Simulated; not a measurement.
Computed with an electronic-structure code on PBE0-D4/def2-TZVP structures; ΔE is electronic, products minus reactants. CCSD(T)/CBS adds triple-zeta CCSD(T) − MP2 to the extrapolated MP2 energy (def2 sets, frozen cores). This one scheme is used for every species. Functionals use def2-TZVPP. B3LYP here is the variant with VWN-RPA as its local correlation; programs differ in this. One conformer a species, not always the lowest.

Reaction (formal loss of a carbene): `NBOCF` → `[CH]F` + `NBO`

**Question.** Is it downhill or uphill in electronic energy at CCSD(T)/CBS, and by how much? (An estimate is asked.)

**Answer.** The calculation gave: Uphill: ΔE = +350.0 kJ/mol.

**Question.** What do these levels give: PBE-D4, ωB97X-V, r2SCAN, PBE0, B3LYP, HF/def2-TZVPP, MP2/def2-TZVPP, SCS-MP2/def2-TZVPP, MP2/def2-QZVPP, SCS-MP2/def2-QZVPP, MP2/CBS(def2), CCSD/CBS(def2)? (Estimate.)

**Answer.** Computed: PBE-D4 368.6, ωB97X-V 361.6, r2SCAN 373.6, PBE0 372.1, B3LYP 346.3, HF/def2-TZVPP 318.8, MP2/def2-TZVPP 371.2, SCS-MP2/def2-TZVPP 356.6, MP2/def2-QZVPP 372.4, SCS-MP2/def2-QZVPP 357.4, MP2/CBS(def2) 373.6, CCSD/CBS(def2) 347.8 kJ/mol.

Largest T1 diagnostic among the species: 0.018.

In def2-TZVPP, CCSD(T) changes the Hartree–Fock value by +28.8 kJ/mol (the triples alone add +2.2 kJ/mol) and MP2 changes it by +52.4 kJ/mol. The D4 term adds +8.3 kJ/mol with B3LYP and +4.6 kJ/mol with PBE0; it sums over pairs of atoms, weighted by their polarisabilities, and B3LYP, whose exchange is more repulsive, gets the larger term. From PBE to PBE0 (25 % exact exchange), in def2-TZVPP and without D4, ΔE moves by +8.9 kJ/mol.

Wall times of runs on species here (3 to 10 atoms): PBE-D4/def2-TZVPP single point (3 runs), 0.75 to 1.6 s each on 2 to 4 threads; wB97X-V/def2-TZVPP single point (3 runs), 1.5 to 4.5 s each on 2 to 4 threads; PBE0-D4/def2-TZVP relaxation (3 runs), 6 to 19 s each on 2 to 4 threads; PBE0-D4/def2-TZVP vibrational analysis (2 runs), 5.5 to 62 s each on 2 threads. The processor was Arm Neoverse V2 (where recorded). Some hosts were shared, and the program was a development build.
